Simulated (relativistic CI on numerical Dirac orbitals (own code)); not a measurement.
# Sensitivity of the levels of Sg⁸⁶⁺ to α and to the nuclear radius

These numbers are calculated, not measured: Dirac-Coulomb-Breit CI, KLI orbitals optimised for each configuration, derivatives by finite differences, unscaled Slater integrals, QED left out (own radial code, finite nucleus).

CI space (outside the closed core [Ne]): 3s2 3p6 3d2, 3s2 3p5 3d3, 3s2 3p4 3d4, 3s 3p6 3d3, 3s 3p5 3d4, 3s2 3p6 3d 4s, 3s2 3p6 3d 4p, 3s2 3p6 4s2. Levels of other configurations are missing.

With x = (α/α₀)² − 1 an excitation energy changes as ω = ω₀ + qx; K = 2q/ω₀ is the relative enhancement. Terms are leading LS components, so labels can repeat. The field-shift factor is F = δν/δ⟨r²⟩ for the transition from the lowest level.

Lowest level 3s2 3p6 3d2 3F_2.

| Level | ω₀ (cm⁻¹) | q (cm⁻¹) | K | F (GHz/fm²) |
| --- | --- | --- | --- | --- |
| 3s2 3p6 3d2 3P_0 | 325562 | 51250 | 0.315 | 13.6 |
| 3s2 3p6 3d2 3F_3 | 3190472 | 3.383e+06 | 2.12 | 583 |
| 3s2 3p6 3d2 3P_2 | 3323205 | 3.39e+06 | 2.04 | 579 |
| 3s2 3p6 3d2 1G_4 | 3361881 | 3.367e+06 | 2 | 587 |
| 3s2 3p6 3d2 3P_1 | 3403834 | 3.422e+06 | 2.01 | 582 |
| 3s2 3p5 3d3 3D°_2 | 3662723 | 444700 | 0.243 | 415 |
| 3s2 3p5 3d3 3P°_1 | 3762242 | 474400 | 0.252 | 419 |
| 3s2 3p5 3d3 3F°_3 | 3783449 | 429600 | 0.227 | 422 |
| 3s2 3p5 3d3 3P°_0 | 3788520 | 472200 | 0.249 | 410 |
| 3s2 3p6 3d2 3F_4 | 6479172 | 6.768e+06 | 2.09 | 1170 |
| 3s2 3p6 3d2 1D_2 | 6601445 | 6.796e+06 | 2.06 | 1170 |
| 3s2 3p5 3d3 5F°_3 | 6720298 | 3.804e+06 | 1.13 | 1010 |
| 3s2 3p5 3d3 5G°_4 | 6787445 | 3.786e+06 | 1.12 | 1020 |

At this charge energies of transitions that change n are usually good to better than 1 %, and those within a shell (Δn = 0) to a few per cent.
